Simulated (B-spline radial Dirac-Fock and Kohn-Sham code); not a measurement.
**K-shell conversion coefficients at 2000 keV, Yb to Np**

Method: a Dirac-Hartree-Slater potential of the neutral atom with a Latter tail (no hole, which puts coefficients of high multipoles low close above an edge), finite nucleus with surface currents. Computed with a B-spline atomic structure program. Subshells within 1 keV of threshold and pair formation are left out.

```tsv
Z	element	E1	E2	E4	M1	M3
70	Yb	0.000389	0.000835	0.00253	0.00115	0.00438
71	Lu	0.000406	0.000878	0.00267	0.00123	0.00469
72	Hf	0.000424	0.000923	0.00282	0.00131	0.00502
73	Ta	0.000443	0.000970	0.00298	0.00140	0.00537
74	W	0.000462	0.00102	0.00314	0.00149	0.00574
75	Re	0.000482	0.00107	0.00332	0.00159	0.00614
76	Os	0.000503	0.00112	0.00350	0.00170	0.00656
77	Ir	0.000524	0.00118	0.00369	0.00181	0.00702
78	Pt	0.000546	0.00124	0.00390	0.00194	0.00750
79	Au	0.000569	0.00130	0.00411	0.00207	0.00802
80	Hg	0.000593	0.00137	0.00434	0.00221	0.00857
81	Tl	0.000618	0.00144	0.00458	0.00236	0.00916
82	Pb	0.000644	0.00151	0.00483	0.00252	0.00978
83	Bi	0.000671	0.00159	0.00510	0.00270	0.0105
84	Po	0.000699	0.00167	0.00538	0.00288	0.0112
85	At	0.000728	0.00175	0.00568	0.00309	0.0119
86	Rn	0.000757	0.00184	0.00598	0.00329	0.0127
87	Fr	0.000788	0.00193	0.00631	0.00352	0.0136
88	Ra	0.000821	0.00203	0.00665	0.00377	0.0145
89	Ac	0.000855	0.00213	0.00703	0.00406	0.0155
90	Th	0.000889	0.00224	0.00740	0.00433	0.0166
91	Pa	0.000926	0.00236	0.00783	0.00468	0.0178
92	U	0.000963	0.00248	0.00824	0.00497	0.0189
93	Np	0.00100	0.00261	0.00872	0.00539	0.0203
```
